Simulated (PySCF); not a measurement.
# Hf(IV) with different ligands

Computed with PySCF 2.14.0, PBE0, def2-SVP on the ligands, density fitting, scalar-relativistic core potentials, no spin-orbit coupling, vacuum. The metal has def2-SVP with ECP60. Each complex is relaxed within the symmetry of a template of the same shape. Distances are means of the shortest metal–ligand contacts, charges and spins Mulliken's; removal energies are rigid, with the ligand's formal charge and no counterpoise, so too large; for an anion taken off a cation in vacuum most of it is the attraction of opposite charges, and multiply charged cations can part far more cheaply with an electron moved from ligand to metal.

```
      complex     point group  M–first ligand (Å)  charge on M (e)  HOMO–LUMO gap (eV)  removal of one first-named ligand (eV)  strongest infrared band, degenerate modes summed (cm⁻¹)  unstable modes (below −25 cm⁻¹)
 [Hf(CH3)2]2+              C2               2.067             1.61                4.80                                   25.77                                                     2930                                0
  [Hf(SH)2]2+  C2, nearly C2v               2.300             1.35                4.53                                   23.77                                                     2565                                0
[Hf(OCH3)2]2+              C2               1.814             1.75                4.57                                   26.31                                                        –                        not given
     [HfI2]2+             C2v               2.555             1.27                3.46                                   21.06                                                      261                                0
     [HfF2]2+             C2v               1.798             2.15                8.01                                   27.58                                                      824                                0
 [Hf(NH2)2]2+             C2v               1.913             1.61                5.37                                   27.47                                                     3399                                0
```

Problem. A further member has point group C2, M–first ligand (Å) 1.946, charge on M (e) 1.46, HOMO–LUMO gap (eV) 5.34, removal of one first-named ligand (eV) 23.21, strongest infrared band, degenerate modes summed (cm⁻¹) 2012, unstable modes (below −25 cm⁻¹) 0. Which complex is it?

Solution. [Hf(BH4)2]2+. Other answers can fit too; this one was computed.

Moved off a saddle point of the template and relaxed again: [Hf(CH3)2]2+, [Hf(OCH3)2]2+, [Hf(NH2)2]2+. One start shape was tried for each, so a minimum needn't be the lowest isomer.

Run times: 27 timed runs behind this (inputs of 3 to 11 atoms) took 0.2 s to 1.9 min of wall time each (median 8.5 s), on 2 threads of various AMD EPYC, Arm Neoverse and Intel Xeon processors. The hosts were shared with other jobs.
